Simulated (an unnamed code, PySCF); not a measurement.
Energy difference 3 R1 + R2 → 3 P1 + P2, each structure at its B3LYP-D3(BJ)/def2-TZVP stationary point, reached from a drawn start (curvature not checked).
R1: H2O (SMILES O), charge 0, multiplicity 1.
P1, NH3 (SMILES N) (charge 0, multiplicity 1, Z-matrix in Å and degrees):
```
N
H 1 1.0136
H 1 1.0136 2 107.33
H 1 1.0136 2 107.33 3 -115.10
```
R2: B3H6N3 (SMILES B1NBNBN1), charge 0, multiplicity 1.
P2, B3H3O3 (SMILES B1OBOBO1) (charge 0, multiplicity 1, Z-matrix in Å and degrees):
```
O
B 1 1.3754
O 2 1.3754 1 119.39
B 3 1.3754 2 120.61 1 0.00
O 4 1.3754 3 119.39 2 0.00
B 1 1.3754 2 120.61 3 0.00
H 6 1.1857 1 120.31 2 180.00
H 2 1.1857 1 120.31 6 180.00
H 4 1.1857 5 120.31 6 180.00
```

```json
[
 {"level": "HF/cc-pVDZ", "reaction energy (kJ/mol)": "-111.9", "minus CCSD(T)/cc-pVTZ": "-18.5"},
 {"level": "HF/cc-pVTZ", "reaction energy (kJ/mol)": "-136.7", "minus CCSD(T)/cc-pVTZ": "-43.3"},
 {"level": "HF/cc-pVQZ", "reaction energy (kJ/mol)": "-131.1", "minus CCSD(T)/cc-pVTZ": "-37.8"},
 {"level": "PBE-D4/def2-TZVPP", "reaction energy (kJ/mol)": "-59.3", "minus CCSD(T)/cc-pVTZ": "34.0"},
 {"level": "BLYP/def2-TZVPP", "reaction energy (kJ/mol)": "-90.7", "minus CCSD(T)/cc-pVTZ": "2.7"},
 {"level": "BLYP-D4/def2-TZVPP", "reaction energy (kJ/mol)": "-77.5", "minus CCSD(T)/cc-pVTZ": "15.8"},
 {"level": "revPBE/def2-TZVPP", "reaction energy (kJ/mol)": "-71.5", "minus CCSD(T)/cc-pVTZ": "21.9"},
 {"level": "revPBE-D4/def2-TZVPP", "reaction energy (kJ/mol)": "-54.0", "minus CCSD(T)/cc-pVTZ": "39.4"},
 {"level": "PBE0/def2-TZVPP", "reaction energy (kJ/mol)": "-69.2", "minus CCSD(T)/cc-pVTZ": "24.2"},
 {"level": "PBE0-D3(BJ)/def2-TZVPP", "reaction energy (kJ/mol)": "-63.7", "minus CCSD(T)/cc-pVTZ": "29.7"},
 {"level": "BHLYP-D4/def2-TZVPP", "reaction energy (kJ/mol)": "-93.1", "minus CCSD(T)/cc-pVTZ": "0.3"},
 {"level": "B2PLYP/def2-TZVPP", "reaction energy (kJ/mol)": "-88.4", "minus CCSD(T)/cc-pVTZ": "5.0"},
 {"level": "SCS-MP2/cc-pVQZ", "reaction energy (kJ/mol)": "-86.1", "minus CCSD(T)/cc-pVTZ": "7.3"},
 {"level": "CCSD(T)/cc-pVTZ", "reaction energy (kJ/mol)": "-93.4", "minus CCSD(T)/cc-pVTZ": "0.0"}
]
```

 The comparison column counts from a level with limits of its own.

P less R. No zero-point or thermal terms.

Frozen-core correlation throughout.

Programs: unnamed code (Gaussian orbitals); PySCF for the D3/D4 terms. No computed number here is a measurement.

The unnamed code is a quantum-chemistry and plane-wave program.
